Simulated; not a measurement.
Po56+, configuration [Ar] 3d10.

Calculated with a radial shooting solver on a logarithmic mesh with Libxc functionals: scalar-relativistic Kohn-Sham, exchange-only LDA, spin-polarised, spherical densities, point nucleus.

Energy parts (eV):
| part | energy |
|---|---|
| total | -534346.30 |
| kinetic | 616556.19 |
| electron-nucleus | -1231339.39 |
| Hartree | 87571.35 |
| exchange | -7134.46 |

Orbitals (lengths in bohr, moments of r in powers of bohr; <r^-3> diverges for s and p1/2):
| orbital | occ. | eigenvalue (eV) | <r^-3> |
|---|---|---|---|
| 1s | 2 | -96520.07 | - |
| 2s | 2 | -20054.68 | - |
| 2p | 6 | -17590.99 | 32750 |
| 3s | 2 | -7135.576 | - |
| 3p | 6 | -6427.398 | 8080 |
| 3d | 10 | -5762.211 | 973.6 |
| 4s | 0 | -3570.035 | - |
| 4p | 0 | -3297.930 | 2927 |

The highest occupied level is 3d at -5762.2 eV. The density falls to 0.001 e/bohr^3 at r = 0.57 bohr. For comparison, the ionisation energy in NIST's Atomic Spectra Database is 5785 eV (theoretical). In exact Kohn-Sham theory the highest level is minus the ionisation energy; the functional's error, spin-orbit coupling or QED terms that a run lacks, the filling of open shells and the uncertainty of a tabulated value can all part the two.

Beside tabulated values, note that scalar-relativistic runs lack spin-orbit coupling.

Timing: the calculation behind this needed 0.16 s on one thread (processor not recorded).
